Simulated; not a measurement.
Consider the redistribution: `CCB(F)Cl` + `FC(F)(F)C1=CC(C(F)(F)F)=[O+][B-](Cl)(Cl)O1` → `F[B-]1(Cl)OC(C(F)(F)F)=CC(C(F)(F)F)=[O+]1` + `CCB(Cl)Cl`.

Program: an electronic-structure code. Geometries: PBE0-D4/def2-TZVP. ΔE: electronic, gas phase. CCSD(T)/CBS is the MP2 limit (def2-TZVPP, def2-QZVPP) plus CCSD(T) − MP2 in def2-TZVPP, frozen cores. This one scheme is used for every species. DFT in def2-TZVPP. B3LYP here is the variant with VWN-RPA as its local correlation; programs differ in this. One conformer a species, not always the lowest.

```csv
level,ΔE (kcal/mol),difference from CCSD(T)/CBS
LDA (SPW92),-2.7,-0.5
r2SCAN0-D4,-2.9,-0.7
CAM-B3LYP-D4,-1.9,0.3
ωB97X-V,-2.0,0.2
ωB97M-V,-2.2,0.0
PBE,-2.2,0.0
B3LYP,-2.2,0.0
r2SCAN0,-3.0,-0.8
RPA@PBE/def2-TZVPP,-2.7,-0.5
CCSD/def2-SVP,-2.8,-0.6
CCSD(T)/def2-SVP,-2.8,-0.6
SCS-MP2/def2-TZVPP,-2.2,0.0
CCSD(T)/def2-TZVPP,-2.6,-0.4
HF/def2-QZVPP,-2.5,-0.3
HF/CBS(def2),-2.5,-0.3
MP2/CBS(def2),-1.9,0.3
CCSD(T)/CBS,-2.2,0
```

Largest T1 diagnostic among the species: 0.015.

Leaving LDA and LC-ωPBE aside and taking each functional with its dispersion term where it has one, the values, not all of them listed here, spread over 1.2 kcal/mol, from r2SCAN0-D4 to BLYP-D4.

CCSD(T)/CBS has its own doubt, a few kJ/mol and more with outer-core shells, so smaller differences from it don't rank the levels.

Wall-clock times of runs on species here (10 to 17 atoms): BLYP-D4/def2-TZVPP single point (4 runs), 1.4 to 2.9 s each on 4 to 11 threads, plus one NVIDIA H100 GPU for 2 of the runs; PBE0-D4/def2-TZVP vibrational analysis (2 runs), 88 s to 2.4 min each on 4 threads. They ran on various AMD EPYC and Arm Neoverse processors. The hosts were shared, and the program was a development build.
